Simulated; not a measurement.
Ionisation of the radon ion Rn+, [Hg] 6p5, to [Hg] 6p4 as the strength of local exchange is varied. All-electron calculation, Dirac Kohn-Sham, Slater X-alpha exchange (alpha = 2/3 is LDA exchange), no correlation, spin-unpolarised, spherical densities, finite nucleus; open shells fill j = l - 1/2 first; Fermi nuclear charge, rms radius 5.6915 fm. Program: a radial shooting solver on a logarithmic mesh with Libxc functionals.

alpha  E(Rn+) (hartree)  exchange (hartree)  IE (eV)  -e of the level emptied (eV)  <r> of it (bohr)
0.607       -23554.2829           -365.8821   17.303                13.050 (6p3/2)             2.498
0.616       -23559.7085           -371.3933   17.406                13.146 (6p3/2)             2.493
0.627       -23566.3414           -378.1327   17.533                13.265 (6p3/2)             2.487
0.667       -23590.4772           -402.6713   17.998                13.699 (6p3/2)             2.466
0.916       -23741.2820           -556.5418   21.021                16.547 (6p3/2)             2.344
0.93        -23749.7897           -565.2503   21.197                16.714 (6p3/2)             2.338
1.002       -23793.5913           -610.1331   22.116                17.586 (6p3/2)             2.306

NIST Atomic Spectra Database: 19.0 +/- 0.06 eV (theoretical). The Delta-SCF value meets it near alpha = 0.75. Spin polarisation and multiplet splitting are left out, so open shells lie too high by an amount that depends on their filling.

Beside tabulated values, note that spin-unpolarised runs miss the spin-polarisation part of the exchange energy of open shells.

Cost: 14 timed runs behind this needed 0.14 to 0.16 s of wall time each (median 0.15 s), on one thread (processor not recorded).
